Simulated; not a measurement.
Cartesian coordinates in Å:
```
O 0.885 0.693 -1.449
C 0.231 -0.233 -0.744
C 0.807 -0.826 0.330
Sn -0.615 0.657 1.791
H 0.269 1.188 -1.997
H -0.759 -0.520 -1.086
H 0.362 -1.729 0.727
H 1.832 -0.594 0.591
H -2.001 -0.382 1.393
H -1.010 1.746 0.444
```

The species carries charge 0 and has multiplicity 1. Sn takes the def2 core potential. The bonds changed during the relaxation, so this is another structure than the one it started from.

(1) List the ωB97M-V/def2-TZVPP orbital energies in eV (the Gaussian-basis code of the program). (An estimate is asked.)

Answers

(1) The calculation gave: Occupied: -527.89, -284.47, -282.08, -141.79, -96.51, -96.29, -96.20, -33.60, -30.05, -29.94, -29.86, -29.79, -29.67, -25.04, -20.25, -19.06, -16.11, -15.92, -15.04, -14.16, -13.28, -10.32, -9.81, -7.89. Lowest empty: 0.49, 1.81, 1.90, 2.23, 2.83, 3.42, 4.03, 4.48.

Wall times of runs on this molecule (10 atoms): B97M-V/def2-TZVPP single point, 7.5 s; wB97M-V/def2-TZVPP single point, 11 s. They ran on 4 threads of Intel Xeon Platinum 8488C. The hosts were shared, and the program was a development build.
